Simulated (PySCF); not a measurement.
B(H)(Cl)2(HNMe2) (C2H8BCl2N), SMILES CNC.ClBCl (of its parts, which are bonded in the computed structure), neutral, multiplicity 1.

Geometry optimised at PBE0-D3(BJ)/def2-SVP. The structure was generated by enumeration; whether it is a known compound was not checked.

Method: PBE0-D3(BJ)/def2-SVP (PySCF).

Frequencies are harmonic and unscaled.

```json
[
 {"mode": "1", "ν (cm⁻¹)": "95", "IR (km/mol)": "0.1", "moving atoms (share of kinetic energy)": "C 46 %, H 29 %, Cl 23 %"},
 {"mode": "2", "ν (cm⁻¹)": "194", "IR (km/mol)": "0.6", "moving atoms (share of kinetic energy)": "Cl 50 %, C 24 %, H 22 %"},
 {"mode": "3", "ν (cm⁻¹)": "218", "IR (km/mol)": "4.3", "moving atoms (share of kinetic energy)": "Cl 62 %, C 19 %, H 9 %"},
 {"mode": "4", "ν (cm⁻¹)": "230", "IR (km/mol)": "0.6", "moving atoms (share of kinetic energy)": "H 90 %"},
 {"mode": "5", "ν (cm⁻¹)": "254", "IR (km/mol)": "2.0", "moving atoms (share of kinetic energy)": "H 53 %, C 20 %, Cl 20 %"},
 {"mode": "6", "ν (cm⁻¹)": "265", "IR (km/mol)": "1.6", "moving atoms (share of kinetic energy)": "H 58 %, Cl 19 %, C 17 %"},
 {"mode": "7", "ν (cm⁻¹)": "343", "IR (km/mol)": "6.4", "moving atoms (share of kinetic energy)": "Cl 38 %, C 32 %, H 21 %"},
 {"mode": "8", "ν (cm⁻¹)": "434", "IR (km/mol)": "3.0", "moving atoms (share of kinetic energy)": "C 35 %, H 33 %, N 18 %"},
 {"mode": "9", "ν (cm⁻¹)": "495", "IR (km/mol)": "5.7", "moving atoms (share of kinetic energy)": "N 46 %, H 26 %, Cl 16 %, B 8 %"},
 {"mode": "10", "ν (cm⁻¹)": "675", "IR (km/mol)": "11.3", "moving atoms (share of kinetic energy)": "B 68 %, H 12 %, C 8 %"},
 {"mode": "11", "ν (cm⁻¹)": "729", "IR (km/mol)": "65.9", "moving atoms (share of kinetic energy)": "B 63 %, H 17 %, Cl 10 %"},
 {"mode": "12", "ν (cm⁻¹)": "761", "IR (km/mol)": "119.5", "moving atoms (share of kinetic energy)": "B 62 %, H 19 %, Cl 13 %"},
 {"mode": "13", "ν (cm⁻¹)": "943", "IR (km/mol)": "61.5", "moving atoms (share of kinetic energy)": "C 43 %, H 30 %, N 23 %"},
 {"mode": "14", "ν (cm⁻¹)": "1028", "IR (km/mol)": "54.9", "moving atoms (share of kinetic energy)": "H 83 %, C 9 %"},
 {"mode": "15", "ν (cm⁻¹)": "1034", "IR (km/mol)": "34.2", "moving atoms (share of kinetic energy)": "H 89 %"},
 {"mode": "16", "ν (cm⁻¹)": "1065", "IR (km/mol)": "75.4", "moving atoms (share of kinetic energy)": "H 84 %, B 9 %"},
 {"mode": "17", "ν (cm⁻¹)": "1072", "IR (km/mol)": "10.3", "moving atoms (share of kinetic energy)": "H 64 %, C 25 %, N 8 %"},
 {"mode": "18", "ν (cm⁻¹)": "1146", "IR (km/mol)": "69.9", "moving atoms (share of kinetic energy)": "H 72 %, B 11 %, C 9 %, N 9 %"},
 {"mode": "19", "ν (cm⁻¹)": "1195", "IR (km/mol)": "30.1", "moving atoms (share of kinetic energy)": "H 40 %, N 35 %, C 23 %"},
 {"mode": "20", "ν (cm⁻¹)": "1255", "IR (km/mol)": "0.6", "moving atoms (share of kinetic energy)": "H 52 %, C 24 %, N 24 %"},
 {"mode": "21", "ν (cm⁻¹)": "1307", "IR (km/mol)": "31.3", "moving atoms (share of kinetic energy)": "H 69 %, N 18 %, C 12 %"},
 {"mode": "22", "ν (cm⁻¹)": "1409", "IR (km/mol)": "9.8", "moving atoms (share of kinetic energy)": "H 85 %, C 12 %"},
 {"mode": "23", "ν (cm⁻¹)": "1420", "IR (km/mol)": "2.8", "moving atoms (share of kinetic energy)": "H 82 %, C 11 %"},
 {"mode": "24", "ν (cm⁻¹)": "1442", "IR (km/mol)": "13.1", "moving atoms (share of kinetic energy)": "H 83 %, C 17 %"},
 {"mode": "25", "ν (cm⁻¹)": "1465", "IR (km/mol)": "19.5", "moving atoms (share of kinetic energy)": "H 92 %"},
 {"mode": "26", "ν (cm⁻¹)": "1469", "IR (km/mol)": "9.2", "moving atoms (share of kinetic energy)": "H 97 %"},
 {"mode": "27", "ν (cm⁻¹)": "1475", "IR (km/mol)": "5.0", "moving atoms (share of kinetic energy)": "H 97 %"},
 {"mode": "28", "ν (cm⁻¹)": "1494", "IR (km/mol)": "37.8", "moving atoms (share of kinetic energy)": "H 96 %"},
 {"mode": "29", "ν (cm⁻¹)": "2571", "IR (km/mol)": "156.0", "moving atoms (share of kinetic energy)": "H 91 %, B 9 %"},
 {"mode": "30", "ν (cm⁻¹)": "3078", "IR (km/mol)": "11.1", "moving atoms (share of kinetic energy)": "H 97 %"},
 {"mode": "31", "ν (cm⁻¹)": "3082", "IR (km/mol)": "26.5", "moving atoms (share of kinetic energy)": "H 97 %"},
 {"mode": "32", "ν (cm⁻¹)": "3189", "IR (km/mol)": "3.6", "moving atoms (share of kinetic energy)": "H 90 %, C 10 %"},
 {"mode": "33", "ν (cm⁻¹)": "3194", "IR (km/mol)": "1.8", "moving atoms (share of kinetic energy)": "H 90 %, C 10 %"},
 {"mode": "34", "ν (cm⁻¹)": "3208", "IR (km/mol)": "0.6", "moving atoms (share of kinetic energy)": "H 90 %, C 10 %"},
 {"mode": "35", "ν (cm⁻¹)": "3214", "IR (km/mol)": "0.4", "moving atoms (share of kinetic energy)": "H 90 %, C 10 %"},
 {"mode": "36", "ν (cm⁻¹)": "3505", "IR (km/mol)": "33.5", "moving atoms (share of kinetic energy)": "H 93 %"}
]
```
